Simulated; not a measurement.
Isolated molecules relaxed with PBE0-D4/def2-TZVP; ΔE leaves out vibrations. CCSD(T)/CBS adds triple-zeta CCSD(T) − MP2 to the extrapolated MP2 energy (def2 sets, frozen cores). Functionals use def2-TZVPP. Each species was taken in one conformer, which may not be the lowest.

`C[Si]([SiH3])(Cl)Cl` + `[SiH3]SS` → `[SiH3]SS[SiH3]` + `C[SiH](Cl)Cl`  (cleavage of the Si–Si bond)

| species | PBE0 energy (Eh) |
| --- | --- |
| `C[Si]([SiH3])(Cl)Cl` | -1540.68535 |
| `[SiH3]SS` | -1087.93250 |
| `[SiH3]SS[SiH3]` | -1378.53295 |
| `C[SiH](Cl)Cl` | -1250.10496 |

Task: Work out ΔE.

Result: ΔE = (-1378.53295) + (-1250.10496) − (-1540.68535) − (-1087.93250) = -0.02006 Eh = -0.55 eV. CCSD(T)/CBS gives -0.64 eV.

Largest T1 diagnostic among the species: 0.012.

From PBE to PBE0 (25 % exact exchange), in def2-TZVPP and without D4, ΔE moves by −0.04 eV.

Wall-clock times of runs on species here: PBE0-D4/def2-TZVP vibrational analysis (3 runs), 71 s to 3.2 min each. They ran on 2 to 4 threads of Arm Neoverse V1 (where recorded). Some shared hosts; development build.
